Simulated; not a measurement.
Species: Md28+. Configuration: [Xe] 4f14 5d4 7s1 (not the ground configuration).

All-electron calculation, Dirac Kohn-Sham, PBE, spin-unpolarised, spherical densities, finite nucleus; open shells are shared between the two j in proportion to 2j + 1; Fermi nuclear charge, rms radius 5.89 fm (estimated from 0.836 A^(1/3) + 0.57 fm). Program: a radial shooting solver on a logarithmic mesh with Libxc functionals.

Energy parts (hartree):
total: -35479.7457
kinetic: 46093.5516
electron-nucleus: -91856.8648
Hartree: 10821.8634
exchange-correlation: -538.2959

Orbitals (lengths in bohr, moments of r in powers of bohr; r(max) is where P^2 peaks):
orbital,occ.,eigenvalue (hartree),<r>,r(max),<r^4>
1s1/2,2,-5386.380,0.01181,0.006779,1.174e-07
2s1/2,2,-1067.480,0.04865,0.04183,0.00001510
2p1/2,2,-1035.400,0.03877,0.02891,8.322e-06
2p3/2,4,-809.0789,0.05030,0.03909,0.00001880
3s1/2,2,-298.8250,0.1273,0.1188,0.0005348
3p1/2,2,-283.7843,0.1187,0.1091,0.0004434
3p3/2,4,-230.2816,0.1393,0.1291,0.0007989
3d3/2,4,-206.6559,0.1194,0.09848,0.0004924
3d5/2,6,-196.4489,0.1253,0.1036,0.0005783
4s1/2,2,-100.7199,0.2733,0.2626,0.01020
4p1/2,2,-93.66467,0.2698,0.2575,0.01007
4p3/2,4,-78.89444,0.3080,0.2947,0.01676
4d3/2,4,-67.77430,0.3007,0.2808,0.01642
4d5/2,6,-65.14427,0.3114,0.2909,0.01872
4f5/2,6,-50.55010,0.2916,0.2412,0.01635
4f7/2,8,-49.80254,0.2966,0.2455,0.01736
5s1/2,2,-43.41290,0.5333,0.5233,0.1372
5p1/2,2,-40.34745,0.5430,0.5306,0.1500
5p3/2,4,-35.88375,0.6044,0.5947,0.2276
5d3/2,1.6,-31.17486,0.6287,0.6135,0.2752
5d5/2,2.4,-30.40179,0.6449,0.6307,0.3037
7s1/2,1,-15.35076,1.411,1.496,6.351

The highest occupied level is 7s1/2 at -417.72 eV. The density falls to 0.001 e/bohr^3 at r = 2.32 bohr. The electron density at the nucleus is 1.328e+07 e/bohr^3.

The run behind this took 0.14 s of wall time on one thread (processor not recorded).
